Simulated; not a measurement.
Values are calculated unless marked as measured or tabulated.
Ionisation of Hs3+, [Rn] 5f14 6d4 7s1, to Hs4+, [Rn] 5f14 6d4, under several functionals. Dirac Kohn-Sham, spin-unpolarised, spherical densities, point nucleus; open shells fill j = l - 1/2 first; a radial shooting solver on a logarithmic mesh with Libxc functionals.

| functional | E(Hs3+) (hartree) | Exc (hartree) | IE (eV) | -e(HOMO) (eV) | <r> HOMO (bohr) | IE error (eV) |
|---|---|---|---|---|---|---|
| OLYP | -42975.5766 | -666.6343 | 37.369 | 32.829 | 2.394 | -0.331 |
| Wu-Cohen GGA | -42960.4035 | -651.1269 | 37.709 | 33.217 | 2.377 | +0.009 |
| LDA (Slater exchange, Perdew-Zunger correlation) | -42941.9381 | -632.4946 | 38.089 | 33.539 | 2.379 | +0.389 |
| RPBE | -42964.2156 | -654.9747 | 37.500 | 32.981 | 2.391 | -0.200 |
| BLYP | -42964.7501 | -655.4961 | 37.749 | 33.157 | 2.396 | +0.049 |

NIST Atomic Spectra Database: 37.7 eV (semi-empirical). Closest: Wu-Cohen GGA. The Delta-SCF values span 0.72 eV, the total energies 33.64 hartree. The highest occupied level is 7s1/2. Spin polarisation and multiplet splitting are left out, so open shells lie too high by an amount that depends on their filling.

Beside tabulated values, note that spin-unpolarised runs miss the spin-polarisation part of the exchange energy of open shells.

Time and hardware: 10 timed runs behind this needed 0.25 to 0.36 s of wall time each (median 0.28 s), on one thread (processor not recorded).
